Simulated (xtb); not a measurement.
C2H10Al2O2, singlet, at a GFN2-xTB geometry (such geometries of metal compounds can be far from the true shape), atoms displaced at random by about 0.05 Å a coordinate; GFN2-xTB run with xtb 6.7.1.

The xtb input:
```
$ xtb mol.xyz --gfn 2 --opt sloppy --json

# file mol.xyz
16

Al     1.36927725    -0.21779778     0.03722768
Al    -1.30645534     0.23963084     0.05497288
O      0.19648339     1.23319036     0.09510447
C      0.58809122     2.63800482     0.14803808
H      1.48921087     2.70482915     0.72522439
H      0.54092796     3.14419119    -0.76786731
H     -0.26820910     2.99612927     0.71456899
H      2.03346623    -0.40541599     1.27996015
H      1.98389919    -0.38687071    -1.44007924
O     -0.12520502    -1.18794184    -0.07328144
C     -0.59220039    -2.59810644    -0.14247573
H     -1.44554766    -2.75416834    -0.75672543
H      0.36955853    -2.99752505    -0.89207189
H     -0.56481717    -3.10019153     0.80486610
H     -1.98929811     0.27552054     1.38591301
H     -2.09724611     0.37595567    -1.31266557
```

### Question
What does xtb print? Leave out banner, timings and long lists.

### Answer

```
   ID    Z sym.   atoms
    1   13 Al     1, 2
    2    8 O      3, 10
    3    6 C      4, 11
    4    1 H      5-9, 12-16

           -------------------------------------------------
          |                Calculation Setup                |
           -------------------------------------------------

           -------------------------------------------------
          |                 G F N 2 - x T B                 |
           -------------------------------------------------

          ...................................................
          :                      SETUP                      :
          :.................................................:
          :  # basis functions                  46          :
          :  # atomic orbitals                  44          :
          :  # shells                           24          :
          :  # electrons                        36          :
          :  max. iterations                   250          :
          :  Hamiltonian                  GFN2-xTB          :
          :  restarted?                      false          :
          :  GBSA solvation                  false          :
          :  PC potential                    false          :
          :  electronic temp.          300.0000000     K    :
          :  accuracy                    1.0000000          :
          :  -> integral cutoff          0.2500000E+02      :
          :  -> integral neglect         0.1000000E-07      :
          :  -> SCF convergence          0.1000000E-05 Eh   :
          :  -> wf. convergence          0.1000000E-03 e    :
          :  Broyden damping             0.4000000          :
          :  net charge                          0          :
          :  unpaired electrons                  0          :
          ...................................................

 iter      E             dE          RMSdq      gap      omega  full diag
   1    -19.7786593 -0.197787E+02  0.157E+01    6.00       0.0  T
   2    -19.9427409 -0.164082E+00  0.125E+01    5.80       1.0  T
   3    -19.9410289  0.171206E-02  0.310E+00    5.55       1.0  T
   4    -19.9699776 -0.289487E-01  0.152E+00    5.74       1.0  T
   5    -19.9713806 -0.140295E-02  0.432E-01    5.77       1.0  T
   6    -19.9715677 -0.187132E-03  0.230E-01    5.75       1.0  T
   7    -19.9715964 -0.286869E-04  0.961E-02    5.74       1.0  T
   8    -19.9716000 -0.359612E-05  0.610E-02    5.75       1.0  T
   9    -19.9716020 -0.198733E-05  0.271E-02    5.75       1.0  T
  10    -19.9716021 -0.103212E-06  0.770E-03    5.75       3.2  T
  11    -19.9716021 -0.258994E-07  0.287E-03    5.75       8.7  T
  12    -19.9716021 -0.347602E-08  0.390E-04    5.75      64.2  T
  13    -19.9716021 -0.180467E-09  0.125E-04    5.75     199.8  T

   *** convergence criteria satisfied after 13 iterations ***

         :::::::::::::::::::::::::::::::::::::::::::::::::::::
         ::                     SUMMARY                     ::
         :::::::::::::::::::::::::::::::::::::::::::::::::::::
         :: total energy             -19.805108791230 Eh    ::
         :: gradient norm              0.169626508245 Eh/a0 ::
         :: HOMO-LUMO gap              5.745492895388 eV    ::
         ::.................................................::
         :: SCC energy               -19.971578121136 Eh    ::
         :: -> isotropic ES            0.091328276994 Eh    ::
         :: -> anisotropic ES          0.011122579635 Eh    ::
         :: -> anisotropic XC         -0.000722330088 Eh    ::
         :: -> dispersion             -0.011236650847 Eh    ::
         :: repulsion energy           0.166469329906 Eh    ::
         :: add. restraining           0.000000000000 Eh    ::
         :: total charge               0.000000000000 e     ::
         :::::::::::::::::::::::::::::::::::::::::::::::::::::

      -----------------------------------------------------------
     |                   =====================                   |
     |                        A N C O P T                        |
     |                   =====================                   |
     |               Approximate Normal Coordinate               |
     |                Rational Function Optimizer                |
      -----------------------------------------------------------
      -----------------------------------------------------------
     |                   =====================                   |
     |                        A N C O P T                        |
     |                   =====================                   |
     |               Approximate Normal Coordinate               |
     |                Rational Function Optimizer                |
      -----------------------------------------------------------

          ...................................................
          :                      SETUP                      :
          :.................................................:
          :   optimization level            sloppy          :
          :   max. optcycles                   200          :
          :   ANC micro-cycles                  20          :
          :   degrees of freedom                42          :
          :.................................................:
          :   RF solver                   davidson          :
          :   write xtbopt.log                true          :
          :   linear?                        false          :
          :   energy convergence         0.1000000E-03 Eh   :
          :   grad. convergence          0.6000000E-02 Eh/α :
          :   maxmium RF displ.          1.0000000          :
          :   Hlow (freq-cutoff)         0.1000000E-01      :
          :   Hmax (freq-cutoff)         5.0000000          :
          :   S6 in model hess.         20.0000000          :
          ...................................................

generating ANC from exact Hessian ...
Using Lindh-Hessian (1995)
[...]
 * total energy  :   -19.8051088 Eh     change       -0.4622080E-11 Eh
 * total energy  :   -19.8395973 Eh     change       -0.3448854E-01 Eh
 * total energy  :   -19.8432366 Eh     change       -0.3639248E-02 Eh
 * total energy  :   -19.8462077 Eh     change       -0.2971137E-02 Eh
 * total energy  :   -19.8464043 Eh     change       -0.1965612E-03 Eh
 * total energy  :   -19.8464725 Eh     change       -0.6817270E-04 Eh
   *** GEOMETRY OPTIMIZATION CONVERGED AFTER 6 ITERATIONS ***
         :: total energy             -19.846472454040 Eh    ::
[...]
          |                Property Printout                |
           -------------------------------------------------

    * Orbital Energies and Occupations

         #    Occupation            Energy/Eh            Energy/eV
      -------------------------------------------------------------
         1        2.0000           -0.7189030             -19.5623
       ...           ...                  ...                  ...
         6        2.0000           -0.5826369             -15.8544
         7        2.0000           -0.5651339             -15.3781
         8        2.0000           -0.5615481             -15.2805
         9        2.0000           -0.5607002             -15.2574
        10        2.0000           -0.5503025             -14.9745
        11        2.0000           -0.4988513             -13.5744
        12        2.0000           -0.4742511             -12.9050
        13        2.0000           -0.4732447             -12.8776
        14        2.0000           -0.4693755             -12.7724
        15        2.0000           -0.4579322             -12.4610
        16        2.0000           -0.4301254             -11.7043
        17        2.0000           -0.3964067             -10.7868
        18        2.0000           -0.3842640             -10.4564 (HOMO)
        19                         -0.1673448              -4.5537 (LUMO)
        20                         -0.1551824              -4.2227
        21                         -0.1334595              -3.6316
        22                         -0.1297113              -3.5296
        23                         -0.1060835              -2.8867
        24                         -0.0876942              -2.3863
        25                         -0.0771472              -2.0993
        26                         -0.0697689              -1.8985
        27                         -0.0314396              -0.8555
        28                         -0.0121894              -0.3317
        29                          0.0146027               0.3974
       ...                                ...                  ...
        44                          1.2794141              34.8146
      -------------------------------------------------------------
                  HL-Gap            0.2169192 Eh            5.9027 eV
             Fermi-level           -0.2758044 Eh           -7.5050 eV

     #   Z          covCN         q      C6AA      α(0)
     1  13 Al       4.069     0.440    91.810    19.525
     2  13 Al       4.068     0.440    91.812    19.525
     3   8 O        2.304    -0.286    18.714     5.843
     4   6 C        3.664     0.039    20.178     6.443
     5   1 H        0.924     0.057     2.229     2.335
     6   1 H        0.924     0.059     2.213     2.327
     7   1 H        0.924     0.057     2.230     2.335
     8   1 H        0.882    -0.184     9.702     4.876
     9   1 H        0.882    -0.183     9.677     4.870
    10   8 O        2.305    -0.285    18.694     5.839
    11   6 C        3.666     0.039    20.170     6.440
    12   1 H        0.924     0.058     2.224     2.332
    13   1 H        0.925     0.058     2.221     2.330
    14   1 H        0.924     0.058     2.218     2.329
    15   1 H        0.882    -0.183     9.677     4.870
    16   1 H        0.882    -0.184     9.690     4.873

 Mol. C6AA /au·bohr⁶  :       3287.207551
 Mol. C8AA /au·bohr⁸  :     117928.167851
 Mol. α(0) /au        :         97.091753

Wiberg/Mayer (AO) data.
largest (>0.10) Wiberg bond orders for each atom

 ---------------------------------------------------------------------------
     #   Z sym  total        # sym  WBO       # sym  WBO       # sym  WBO
 ---------------------------------------------------------------------------
     1  13 Al   3.379 --     9 H    0.873     8 H    0.873    10 O    0.762
                             3 O    0.705     2 Al   0.104
     2  13 Al   3.379 --    15 H    0.873    16 H    0.873     3 O    0.761
                            10 O    0.707     1 Al   0.104
     3   8 O    2.517 --     4 C    0.953     2 Al   0.761     1 Al   0.705
     4   6 C    3.936 --     6 H    0.982     7 H    0.981     5 H    0.980
                             3 O    0.953
     5   1 H    0.997 --     4 C    0.980
     6   1 H    0.996 --     4 C    0.982
     7   1 H    0.997 --     4 C    0.981
     8   1 H    0.966 --     1 Al   0.873
     9   1 H    0.966 --     1 Al   0.873
    10   8 O    2.519 --    11 C    0.953     1 Al   0.762     2 Al   0.707
    11   6 C    3.935 --    14 H    0.982    13 H    0.981    12 H    0.980
                            10 O    0.953
    12   1 H    0.997 --    11 C    0.980
    13   1 H    0.997 --    11 C    0.981
    14   1 H    0.996 --    11 C    0.982
    15   1 H    0.966 --     2 Al   0.873
    16   1 H    0.966 --     2 Al   0.873
 ---------------------------------------------------------------------------

Topologies differ in total number of bonds
Writing topology from bond orders to xtbtopo.mol

molecular dipole:
                 x           y           z       tot (Debye)
 q only:        0.002      -0.006      -0.013
   full:        0.002      -0.005      -0.011       0.031
molecular quadrupole (traceless):
                xx          xy          yy          xz          yz          zz
 q only:       -7.127       3.980      13.842       0.279       1.333      -6.715
  q+dip:       -8.110       3.414      10.552       0.268       0.702      -2.442
   full:       -6.660       4.225      18.502       0.104       1.290     -11.842

optimized geometry written to: xtbopt.xyz

           -------------------------------------------------
          | TOTAL ENERGY              -19.846472454040 Eh   |
          | GRADIENT NORM               0.003961908700 Eh/α |
          | HOMO-LUMO GAP               5.902671877699 eV   |
           -------------------------------------------------

normal termination of xtb
```
